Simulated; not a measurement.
Cf I, 98 electrons, occupied as [Rn] 5f10 7s1 7p1 (not the ground configuration). Method: Dirac Kohn-Sham, BLYP, spin-unpolarised, spherical densities, point nucleus; open shells fill j = l - 1/2 first; computed with a radial shooting solver on a logarithmic mesh with Libxc functionals.

Spin-orbit splittings of the eigenvalues, e(l+1/2) - e(l-1/2), with zeta = 2 splitting/(2l+1) and mean radii in bohr:

shell  occ.  splitting (eV)  zeta (eV)  <r> j=l-1/2  <r> j=l+1/2
2p        6            5275       3516      0.04098      0.05208
3p        6            1236      823.8       0.1249       0.1448
3d       10           240.6      96.25       0.1244       0.1301
4p        6           332.3      221.6       0.2858       0.3240
4d       10           59.53      23.81       0.3183       0.3293
4f       14               ?          ?       0.3132       0.3185
5p        6           84.52      56.35       0.6088       0.6897
5d       10           12.53      5.011       0.7583       0.7863
5f       10           1.604     0.4583        1.184        1.238
6p        6           12.89      8.596        1.462        1.744
7p        1          0.6455     0.4303        5.252        6.457

Estimate the 4f splitting.

Answer. 16.31 eV (zeta = 4.661 eV).

Time and hardware: the calculation behind this needed 0.24 s on one thread (processor not recorded).
